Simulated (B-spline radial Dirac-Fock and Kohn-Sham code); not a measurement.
## Po⁵⁸⁺: scattering cross sections and density moments

System: polonium as Po⁵⁸⁺ in the configuration [Ar] 3d8.

The run's input, task.json:

```json
{"items": [{
  "Z": 84,
  "q": 58,
  "cfg": [[1, 0, 2], [2, 0, 2], [2, 1, 6], [3, 0, 2], [3, 1, 6], [3, 2, 8]],
  "A": 209,
  "rrms": 5.5628,
  "do": ["scatter"],
  "s": [0.0, 0.05, 0.1, 0.15, 0.2, 0.25, 0.3, 0.35, 0.4, 0.45, 0.5, 0.6, 0.7, 0.8, 0.9, 1.0, 1.1, 1.2, 1.4, 1.6, 1.8, 2.0, 2.5, 3.0, 3.5, 4.0, 5.0, 6.0],
  "pz": [0, 0.1, 0.15, 0.21, 0.32, 0.46, 0.68, 0.99, 1.5, 2.1, 3.1, 4.6, 6.7, 9.9, 14.0, 21.0, 31.0, 46.0, 67.0, 98.0, 140.0],
  "hv_scatter": [1000, 5000, 8047.8, 17479.3, 20000, 30000, 50000, 1000000]
}]}
```

Command: `python xray_run.py task.json out`

Model: configuration-average Dirac-Fock orbitals. Program: a radial B-spline solver.

* Sum of ⟨r⟩: 3.003 bohr
* Sum of ⟨r²⟩: 0.4866 bohr²
* Sum of ⟨1/r⟩: 534.58 per bohr
* Langevin diamagnetic susceptibility: -0.385 × 10⁻⁶ cm³/mol
* Lamb shielding (α²/3)Σ⟨1/r⟩: 9489 ppm

Coherent scattering is the Thomson cross section weighted by f₀², without anomalous dispersion; incoherent scattering is Klein-Nishina weighted by S. The Lamb formula is the non-relativistic shielding expression. Electron correlation is left out. A dash stands where the photon energy is too low for the approximation behind that column; near and below the binding energies the other columns are rough too.

```tsv
hν (keV)	coherent (b)	incoherent (b)	incoherent per electron (b)
1	449.3	–	–
5	439.8	–	–
8.0478	424.8	–	–
17.4793	349.9	–	–
20	326.6	–	–
30	240.0	–	–
50	132.1	5.756	0.221
1000	0.8102	5.333	0.205
```

Incoherent scattering overtakes coherent scattering between 50 and 1000 keV.

Values without a named source are computed, but for edge energies of neutral atoms, which are taken from tables.
